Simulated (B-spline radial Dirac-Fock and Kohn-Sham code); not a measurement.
# Two-hole binding energies of Fm⁷⁺

System: the Fm⁷⁺ ion, configuration 1s2 2s2 2p6 3s2 3p6 3d10 4s2 4p6 4d10 4f14 5s2 5p6 5d10 5f7 6s2 6p6.

Level of theory: Dirac-Fock energy differences between relaxed states, corrected for Breit and QED terms; an atomic code on a B-spline grid. U is the two-hole binding energy less the two single-hole energies, the effective repulsion of the holes after relaxation. Each two-hole energy is an average over J within one jj subconfiguration.

| holes | E(a) (eV) | E(b) (eV) | E(ab) (eV) | U (eV) |
| --- | --- | --- | --- | --- |
| 1s⁻² | 142041.1 | 142041.1 | 286480.2 | 2398.0 |
| 1s⁻¹ 2p1/2⁻¹ | 142041.1 | 26764.7 | 169564.6 | 758.8 |
| 2s⁻¹ 2p1/2⁻¹ | 27708.5 | 26764.7 | 54845.7 | 372.5 |
| 2s⁻¹ 3p1/2⁻¹ | 27708.5 | 6911.1 | ? | ? |
| 2s⁻¹ 3p3/2⁻¹ | 27708.5 | 5541.2 | 33392.8 | 143.0 |
| 2s⁻¹ 3d3/2⁻¹ | 27708.5 | 4880.3 | 32751.4 | 162.6 |
| 2p1/2⁻¹ 3p3/2⁻¹ | 26764.7 | 5541.2 | 32457.5 | 151.6 |
| 2p1/2⁻¹ 3d3/2⁻¹ | 26764.7 | 4880.3 | 31807.3 | 162.3 |
| 2p3/2⁻¹ 3s⁻¹ | 20990.6 | 7340.9 | 28484.0 | 152.5 |
| 2p3/2⁻¹ 3d3/2⁻¹ | 20990.6 | 4880.3 | 26034.5 | 163.6 |
| 3d3/2⁻¹ 3d5/2⁻¹ | 4880.3 | 4620.1 | 9620.9 | 120.5 |
| 4d5/2⁻² | 1129.7 | 1129.7 | 2305.8 | 46.3 |
| 5p1/2⁻² | 495.3 | 495.3 | 1020.9 | 30.4 |
| 5p1/2⁻¹ 5p3/2⁻¹ | 495.3 | 398.5 | 920.7 | 27.0 |

Problem. Give the missing two-hole energy and U.

Solution. E(ab) = 34789.5 eV and U = 169.9 eV.

Run: 90 s of CPU time on 1 thread of Neoverse-N1 (shared host), peak memory 0.62 GiB.

Values without a named source are computed, but for edge energies of neutral atoms, which are taken from tables.
